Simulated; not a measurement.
Eight cases of atomisation energy with Al to Br (electronic energies, kJ/mol), geometries: B3LYP-D3(BJ)/def2-TZVP. Functionals by the program in def2-TZVPD; columns hold the difference against the high level (AFQMC by cisd_afqmc): A = CCSD(T)/CBS(cc-pV(T+d)Z,cc-pV(Q+d)Z) + [CCSDT(Q) - CCSD(T)]/cc-pV(D+d)Z + core + X2C; B = CCSD(T)/CBS(cc-pVQZ,cc-pV5Z) + [CCSDT(Q) - CCSD(T)]/cc-pVTZ + [CCSDTQ - CCSDT(Q)]/cc-pVDZ; C = CCSD(T)/CBS(cc-pVTZ,cc-pVQZ) + [CCSDT(Q) - CCSD(T)]/cc-pVDZ; D = CCSD(T)/CBS(cc-pVTZ,cc-pVQZ) + [CCSDT(Q) - CCSD(T)]/cc-pVTZ; E = CCSD(T)/CBS(cc-pVTZ,cc-pVQZ) + [CCSDT(Q) - CCSD(T)]/cc-pVTZ + [CCSDTQ - CCSDT(Q)]/cc-pVDZ. The cases were drawn at random from those of this class that have a high level and all functionals, leaving out states under which another spin lies or may lie. Left out are anions, K, Ca, elements past Kr, ionisation of Li, Na and Mg, pi-pi* triplets of linear molecules and other triplets made from a closed-shell parent. Runs that doubt their state, and full CI more than 15 mEh from coupled cluster, are set aside; a case stays where another high level and all functionals remain. AFQMC serves as high level only in triple zeta or larger, with a steady walk, a bar under 0.8 kcal/mol and agreement with other high levels or trials where they ran; where none ran, an unstable determinant or (outside 3d species) a high T1 diagnostic also bars it, so strongly correlated cases are thinned. No case was kept or dropped by the size of a functional's miss. Each difference is the functional minus the high level; affinities count positive where energy is released, gaps as the second state minus the first. UHF or UKS for unpaired electrons; spin-orbit terms are left out. Correlated methods leave the cores frozen (noble-gas shells, and filled d and f shells in the p block). Rows without X2C or -DK are non-relativistic. CBS(X,Y): correlation extrapolated as X^-3, Hartree-Fock from the larger set (Q,5: extrapolated as (X+1)exp(-9√X)). A bracket is a step between two methods taken in the basis named. Functionals run without relativity, which enters their misses. 'core' is core correlation in cc-pwCVTZ (1s frozen past Ne), 'X2C' scalar relativity in cc-pVTZ-DK, both at CCSD(T). For partners of very few electrons the exact lower level stands in for a higher one. Spin-orbit terms, left out, reach several kcal/mol for Br and I, and more for heavier atoms.

```
case                                     level   value    PBE  B3LYP  r2SCAN
---------------------------------------  -----  ------  -----  -----  ------
GeH3Se (SMILES [SeH][GeH2], doublet)         E  1142.6    1.6  -11.3    20.5
Si2H4F (SMILES F[SiH2][SiH2], doublet)       A  2084.8  -31.7  -30.1     1.7
GaNOH4 (SMILES [GaH]([OH])[NH2])             C  2219.5   -1.4  -46.8   -28.3
CH3OSi (SMILES O=[C][SiH3], doublet)         A  2070.9   43.5   -7.6    11.7
CH5Ga (SMILES [CH3][GaH2])                   B  2086.4   -9.4  -16.2     8.6
AlH4SF (SMILES S.[F][AlH2])                  A  2030.6  -42.4  -43.8   -15.7
GeNH4 (SMILES [NH][GeH3], doublet)           D  1520.1    8.5    4.7     8.5
H2GeOBr (SMILES [O][GeH2][Br], doublet)      C  1247.0    8.2  -31.3    18.4
```

Over these rows, PBE: mean -2.9, mean absolute 18.3, median absolute 9.0, largest +43.5; B3LYP: mean -22.8, mean absolute 24.0, median absolute 23.2, largest -46.8; r2SCAN: mean +3.2, mean absolute 14.2, median absolute 13.7, largest -28.3 kJ/mol. PBE lies above in 4 and below in 4 of the eight.
